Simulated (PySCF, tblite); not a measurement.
Compound: C3H11FGaN.
Numbering: `[CH3:1][C:2]([CH3:3])([F:4])[GaH2-:5][NH3+:6]` (hydrogens: H7, H8, H9 on C1; H10, H11, H12 on C3; H13, H14 on Ga5; H15, H16, H17 on N6)

Cartesian coordinates in Å at the GFN2-xTB level; atoms count from 1:
```xyz
17
C3H11FGaN angstrom
C     -1.401    1.408    0.213
C     -0.843    0.004    0.165
C     -1.586   -0.897   -0.795
F     -1.159   -0.574    1.548
Ga     0.950   -0.467    0.948
N      2.597   -0.016   -0.471
H     -1.196    1.908   -0.732
H     -0.914    1.962    1.017
H     -2.478    1.407    0.387
H     -1.227   -1.922   -0.684
H     -2.662   -0.878   -0.614
H     -1.394   -0.567   -1.815
H      1.232   -1.982    1.028
H      1.419    0.493    2.060
H      3.462   -0.265    0.005
H      2.538   -0.569   -1.323
H      2.655    0.967   -0.729
```

Jobs on this species (17 atoms, 76 electrons) with PySCF (density fitting) and tblite. Hardware of each: one thread of an Intel Xeon at 2.70 GHz (shared host). Times come from a shared host and carry two figures at best.

```tsv
level and settings	work	basis functions	SCF cycles	wall time
GFN2-xTB	Hessian by finite differences	–	–	–
PBE0/pcSseg-1	shieldings, charges and field gradients, density and orbital grids written	181	?	?
GFN2-xTB	L-BFGS relaxation	–	–	–
B3LYP/def2-SVPD	8 singlets by full TDDFT, 3 Tamm–Dancoff triplets, polarisability	229	12	75 s
```

Task: Fill in the missing figures.

Result: 
- PBE0/pcSseg-1; shieldings, charges and field gradients, density and orbital grids written: 71 s, 12 SCF cycles
